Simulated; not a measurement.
PBE against B3LYP (VWN5) for Al2H4O3 (SMILES [OH][Al]([OH])[O][AlH2]), multiplicity 1. Each level is taken at its own relaxed geometries (where no basis is named, def2-TZVP; DFT functionals carry a dispersion term only where D3 is named).

The structure compared is the lowest at B3LYP (VWN5) among those that both levels reach and that pass the checks made (modes over 15 cm⁻¹, clear bonding, no singlet with degenerate open orbitals and, where defined, T1 under 0.022 for singlets or 0.03 for open shells and <S²> within 0.1 of the pure value). Its geometry at B3LYP (VWN5):

```xyz
9

O     -1.9678     1.3851    -0.3012
Al    -1.0005     0.0717     0.1664
O     -1.7411    -1.2233     0.9701
O      0.6502    -0.0029    -0.1300
Al     2.2986    -0.3055    -0.3107
H     -1.6321     2.1564    -0.7594
H     -2.6800    -1.2295     1.1630
H      2.7904    -1.0383    -1.6180
H      3.2825     0.1863     0.8198
```
Charge 0, spin multiplicity 1.

```
quantity                                                                                                                                      PBE  B3LYP (VWN5)  PBE − B3LYP (VWN5)
------------------------------------------------------------------------------------------------------------------------------------------  -----  ------------  ------------------
lost Al–O, O–Al; formed Al–Al, O–O, O–Al (bonds: 1 Al–Al, 2 Al–H, 3 Al–O, 2 H–O, 1 O–O) (C1) above [OH][Al]([OH])[O][AlH2] (Cs) (kcal/mol)  130.7         143.2               -12.5
[OH][Al]([OH])[O][AlH2] (C2v) above [OH][Al]([OH])[O][AlH2] (Cs) [sorted bond angles differing by up to 8°] (kcal/mol)                        0.8           0.8                 0.0
mean Al–H bond (Å)                                                                                                                          1.592         1.577              +0.015
mean O–Al bond (Å)                                                                                                                          1.701         1.689              +0.012
mean O–H bond (Å)                                                                                                                           0.967         0.958              +0.009
highest mode (cm⁻¹)                                                                                                                          3802          3907                -105
harmonic zero-point energy (kcal/mol)                                                                                                       27.76         28.59               -0.83
```

Energy differences are electronic, without zero-point terms. The ab initio and DFT runs are restricted. Only some starts were tried; other isomers or loose complexes may lie lower. Modes are matched by rank, not by symmetry. 

B3LYP (VWN5) is itself an approximate functional, so these are differences between two approximations. Differences are taken before rounding.
Bonds are judged by distance (1.2 times the sum of covalent radii, 1.32 for bridging hydrogen, 1.5 where pieces are held stiffly; atoms across a flat four-ring of two O, N, S or halogen bridges, and doubly bridged s-block atoms, are not joined).
